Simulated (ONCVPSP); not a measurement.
**PBE ONCV dataset for V, scalar-relativistic all-electron reference.**

ONCVPSP 4.0.1 input, shortened (lines: element, Z, core and valence counts, functional; n l f; lmax; l rc ep ncon nbas qcut; lloc lpopt rc5 dvloc0; l nproj debl; icmod fcfact rcfact), PBE, scalar-relativistic:

```
  V 23.00    5    1        4      upf
    1    0    2.00
    2    0    2.00
    2    1    6.00
    3    0    2.00
    3    1    6.00
    3    2    2.00
    2
    0    1.30    0.08    3    7    4.60
    1    1.35    0.06    4    9    5.50
    2    1.45    0.00    3    8   12.80
    4    5    1.05    4.00
    0    3    1.70
    1    1    1.20
    2    2    0.60
    0    0.00    0.00
```

All-electron outer shells of the reference configuration (PBE, scalar-relativistic, ld1.x):

```
shell  level (eV)  outermost node (bohr)  outermost maximum (bohr)
   3d      -36.96                      –                      0.85
```

(1) Does this generation succeed?

Results:

(1) No. ONCVPSP 4.0.1 stopped with "ERROR pspot: first pseudo wave function has node, program will stop": the optimised pseudo-wave of the first projector has a node, so the radial equation cannot be inverted for a potential. It happened in the s channel.

Cost: the ONCVPSP run behind this lasted 0.33 s of wall time on one thread (processor not recorded).
